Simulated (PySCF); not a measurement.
Constitutional and geometric isomers with formula CH8Si3. Gas-phase values, no solvent. One relaxed conformer stands for each flexible species; it need not be the lowest. Strings in code marks are SMILES.

The four lowest singlet excitations (Tamm–Dancoff). Calculation: ωB97X-D3(BJ)/def2-TZVP // PBE0-D3(BJ)/def2-TZVP (PySCF 2.14.0). Excitations are Tamm–Dancoff values on a coarser integration grid. The basis has no diffuse functions, so Rydberg states are missing or too high.

| state | energy (eV) | wavelength (nm) | oscillator strength |
|---|---|---|---|
| S1 | 4.16 | 298 | 0.369 |
| S2 | 4.22 | 293 | 0.094 |
| S3 | 5.18 | 239 | 0.001 |
| S4 | 5.40 | 230 | 0.005 |

Say which member gives these states.
A. `[SiH2]=[SiH]C[SiH3]` (Si–Si–C–Si torsion 71°)
B. `[SiH3]/C=[SiH]\[SiH3]`
C. `C/[SiH]=[SiH]\[SiH3]`
D. `[SiH3][Si@@H]1C[SiH2]1`

C, `C/[SiH]=[SiH]\[SiH3]`
